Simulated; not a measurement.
A structure relaxed at PBE-D4/def2-SVP, charge 0, singlet:

Cartesian coordinates in Å:
```
C 0.276 -0.173 0.639
C -0.884 -0.254 -1.346
C -0.256 0.965 -1.289
Cu 1.007 -0.628 2.329
N -0.543 -0.911 -0.174
N 0.431 0.980 -0.085
H -0.854 -1.847 0.086
H -1.530 -0.689 -2.114
H -0.248 1.799 -1.996
H 1.002 1.754 0.256
H 1.598 -0.996 3.694
```

Give its formula, name or SMILES and point group.

Cu(IH)H (C₃H₅CuN₂). Point group C2v (tolerance 0.1 Å).

Summarise the bond lengths by kind (pairs closer than 1.2 times the sum of covalent radii, bridged metal pairs left out).

4 × C–N 1.37 to 1.39 Å; 1 × C–C 1.37 Å; 1 × C–Cu 1.90 Å; 2 × H–N 1.02 Å; 2 × C–H 1.09 Å; 1 × Cu–H 1.53 Å. The metal has 2 neighbours: C 1.90 Å, H 1.53 Å.

Time and hardware: the PBE-D4/def2-SVP relaxation behind this (11 atoms in its input) needed 7 s (wall time) on 4 threads of Arm Neoverse V1. The host was shared, and the program was a development build.
